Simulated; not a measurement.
Reactions of `O=CC[SiH](O)Cl`.

Isolated molecules relaxed with PBE0-D4/def2-TZVP; ΔE leaves out vibrations. CBS: MP2 limit from def2 TZ/QZ plus the TZ coupled-cluster correction, frozen cores. This one scheme is used for every species. One conformer a species, not always the lowest.

Question: Order these by ΔE at CCSD(T)/CBS, lowest first. (An estimate is asked.)
A. `O=CC[SiH](O)Cl` → `CC=O` + `O[Si]Cl`
B. `O=CC[SiH](O)Cl` + H₂ → `C[SiH](O)Cl` + `C=O`
C. `O=CC[SiH](O)Cl` + `CC(N)O` → `CC(O)NC=O` + `C[SiH](O)Cl`
D. `O=CC[SiH](O)Cl` + `C=C[SiH2]O` → `C=C[Si@H](O)[Si@@H](O)Cl` + `CC=O`
E. `O=CC[SiH](O)Cl` + `O[SiH](O)S` → `O[SiH](O)S[SiH](O)Cl` + `CC=O`

Answer: E (-0.72 eV), C (-0.53 eV), B (-0.29 eV), D (+0.20 eV), A (+1.48 eV).

Largest T1 diagnostic: 0.015, for `C=O`.

Wall-clock times of runs on species here: PBE0-D4/def2-TZVP vibrational analysis (8 runs), 0.15 s to 4 min each. They ran on 2 to 4 threads of Arm Neoverse V1 or Arm Neoverse V2 (where recorded). Some shared hosts; development build.
